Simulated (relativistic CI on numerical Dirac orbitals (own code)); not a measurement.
# Sg XLVII: q coefficients and field-shift factors

Computed by Dirac-Coulomb-Breit CI, KLI orbitals optimised for each configuration, derivatives by finite differences, unscaled Slater integrals, QED left out (own radial code, finite nucleus).

CI space (outside the closed core [Kr]): 4d¹⁰4f¹⁴, 4d¹⁰4f¹³5s, 4d¹⁰4f¹²5s², 4d¹⁰4f¹³5p, 4d¹⁰4f¹²5s5p, 4d¹⁰4f¹³5d, 4d⁹4f¹⁴5s, 4d¹⁰4f¹²5p². Levels of other configurations are missing.

With x = (α/α₀)² − 1 an excitation energy changes as ω = ω₀ + qx; K = 2q/ω₀ is the relative enhancement. Terms are leading LS components, so labels can repeat. The field-shift factor is F = δν/δ⟨r²⟩ for the transition from the lowest level.

Lowest level 4d¹⁰4f¹⁴ ¹S0.

| Level | ω₀ (cm⁻¹) | q (cm⁻¹) | F (GHz/fm²) |
| --- | --- | --- | --- |
| 4d¹⁰4f¹³5s ³F°4 | 2700155 | -3.6e+06 | 18700 |
| 4d¹⁰4f¹³5s ¹F°3 | 2709911 | -3.594e+06 | 18600 |
| 4d¹⁰4f¹³5s ³F°2 | 2921536 | -3.397e+06 | 18700 |
| 4d¹⁰4f¹³5s ³F°3 | 2928642 | -3.393e+06 | 18700 |
| 4d¹⁰4f¹³5p ³D3 | 3519071 | -3.367e+06 | 3660 |
| 4d¹⁰4f¹³5p ³G4 | 3526300 | -3.365e+06 | 3640 |
| 4d¹⁰4f¹³5p ³G3 | 3741710 | -3.165e+06 | 3700 |
| 4d¹⁰4f¹³5p ³F2 | 3754877 | -3.156e+06 | 3700 |
| 4d¹⁰4f¹³5p ³G5 | 5095809 | -813300 | 422 |
| 4d¹⁰4f¹³5p ¹D2 | 5096717 | -818200 | 476 |
| 4d¹⁰4f¹³5p ¹F3 | 5112047 | -816800 | 452 |
| 4d¹⁰4f¹³5p ³F4 | 5128964 | -811000 | 423 |
| 4d¹⁰4f¹³5p ³D1 | 5299131 | -613500 | 512 |

At this charge energies of transitions that change n are usually good to better than 1 %, and those within a shell (Δn = 0) to a few per cent.

(1) Which transition from the lowest level has the largest |K|?

Answers

(1) 4d¹⁰4f¹³5s ³F°4 at 2700155 cm⁻¹, K = -2.67.
